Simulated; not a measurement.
Reaction (formal exchange of groups at a C–B bond): `BCO` + `F[SiH2]F` → `OC[SiH](F)F` + BH₃

Program: an electronic-structure code. Geometries: PBE0-D4/def2-TZVP. ΔE: electronic, gas phase. CCSD(T)/CBS adds triple-zeta CCSD(T) − MP2 to the extrapolated MP2 energy (def2 sets, frozen cores). This one scheme is used for every species. Functionals use def2-TZVPP. B3LYP here is the variant with VWN-RPA as its local correlation; programs differ in this. One conformer a species, not always the lowest. Close contacts that the SMILES don't draw, and that count in the energies: O···B 1.68 Å in `BCO`.

| species | B3LYP energy (Eh) |
| --- | --- |
| `BCO` | -141.21499 |
| `F[SiH2]F` | -490.63345 |
| `OC[SiH](F)F` | -605.21696 |
| BH₃ | -26.62450 |

Work out ΔE.

ΔE = (-605.21696) + (-26.62450) − (-141.21499) − (-490.63345) = 0.00698 Eh = +18.3 kJ/mol. CCSD(T)/CBS gives +19.8 kJ/mol.

Largest T1 diagnostic among the species: 0.012.

In def2-TZVPP, CCSD(T) changes the Hartree–Fock value by +31.8 kJ/mol (the triples alone add +5.0 kJ/mol) and MP2 changes it by +35.7 kJ/mol. From PBE to PBE0 (25 % exact exchange), in def2-TZVPP and without D4, ΔE moves by −6.7 kJ/mol.

Wall-clock times of runs on species here (4 to 9 atoms): PBE0-D4/def2-TZVPP single point (4 runs), 0.45 to 1.6 s each; CCSD(T)/def2-TZVPP single point (4 runs), 0.85 to 75 s each. They ran on 2 to 4 threads of Arm Neoverse V2 (where recorded). Some hosts were shared with other jobs. The program was a development build.
